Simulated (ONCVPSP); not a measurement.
# Debugging a pseudopotential input (platinum (Pt), ONCVPSP 4.0.1)

Command:

```bash
oncvpsp.x < Pt.dat > Pt.out
```

Input:

```
# ATOM AND REFERENCE CONFIGURATION
# atsym  z   nc   nv     iexc    psfile
  Pt 78.00   10    4        4      upf
#
#   n    l    f
    1    0    2.00
    2    0    2.00
    2    1    6.00
    3    0    2.00
    3    1    6.00
    3    2   10.00
    4    0    2.00
    4    1    6.00
    4    2   10.00
    4    3   14.00
    5    0    2.00
    5    1    6.00
    5    2    9.00
    6    1    1.00
#
# PSEUDOPOTENTIAL AND OPTIMIZATION
# lmax
    2
#
#   l,   rc,      ep,       ncon, nbas, qcut
    0    1.05    0.00    3    8    5.10
    1    1.55    0.00    4   14    8.20
    2    2.05    0.00    4    9    7.50
#
# LOCAL POTENTIAL
# lloc, lpopt,  rc(5),   dvloc0
    4    5    0.70    1.00
#
# VANDERBILT-KLEINMAN-BYLANDER PROJECTORs
# l, nproj, debl
    0    2    3.40
    1    2    3.30
    2    3    3.40
#
# MODEL CORE CHARGE
# icmod, fcfact, rcfact
    3    5.75    1.40
#
# LOG DERIVATIVE ANALYSIS
# epsh1, epsh2, depsh
   -5.00    5.00    0.04
#
# OUTPUT GRID
# rlmax, drl
    6.00    0.01
#
# TEST CONFIGURATIONS
# ncnf
    4
# nvcnf
#   n    l    f
    5
    5    0    2.00
    5    1    6.00
    5    2    9.00
    6    1    0.00
    6    0    1.00
#
    4
    5    0    2.00
    5    1    6.00
    5    2    9.00
    6    1    0.00
#
    4
    5    0    2.00
    5    1    6.00
    5    2    8.00
    6    1    0.00
#
    4
    5    0    2.00
    5    1    6.00
    5    2    6.00
    6    1    0.00
#
```

This is an input that runs to its end, with one change: nbas of l = 1 set to 14. The unchanged file is no sound one. Note: ghosts flagged at negative energy: s at -304.7 eV; GHOST(+) flagged for p at 7.3 eV. A true bound ghost makes a file unfit for plane-wave use.

Question: How does the run end?

Answer: The program refuses the input: "test_data: must have ncon+3 <= nbas <= ncon+5, l= 1".

```
ONCVPSP  (Optimized Norm-Conservinng Vanderbilt PSeudopotential)
scalar-relativistic version 4.0.1

test_data: must have ncon+3 <= nbas <= ncon+5, l=   1
 for nproj=2
ERROR: test_data found   1 ERROR; stopping
```
